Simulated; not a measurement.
Species: Si29H24(OCH3)12 nanodot, groups spread as far apart as possible, charge 0, multiplicity 1, gas phase. Level: PBE-D3(BJ)/def2-SVP.  1 Ha = 27.2114 eV.

```tsv
state (all at the geometry of the parent)	total energy (Ha)
parent, N electrons	-9782.74910
N − 1 electrons	-9782.50179
N + 1 electrons	-9782.80547
```

The Kohn–Sham HOMO–LUMO gap of the parent is 2.73 eV, and the atom farthest from the centroid lies 7.4 Å from it.

Question: Work out the vertical ionisation energy, the vertical electron affinity and the fundamental gap. Read what the fundamental gap exceeds the Kohn–Sham gap by as a charging energy e²/C, and give C and the radius of a conducting sphere of that capacitance.

Answer: IE = E(N − 1) − E(N) = 0.24731 Ha = 6.73 eV. EA = E(N) − E(N + 1) = 0.05637 Ha = 1.53 eV. Both are measured against an electron at rest far away. Fundamental gap IE − EA = 5.20 eV. The basis has no diffuse functions, which puts the anion too high, so the affinity is too small and the gap too large. Charging energy U = 5.20 − 2.73 = 2.47 eV. C = e²/U = 0.1602 aF·eV / 2.47 eV = 0.065 aF. A sphere has C = 4πε₀R, so R = 14.40 eV·Å / U = 5.8 Å, against 7.4 Å to the farthest nucleus. The reading is a model: it holds as far as a semilocal functional adds the electron as a classical charge, and a dielectric around the species lowers U.
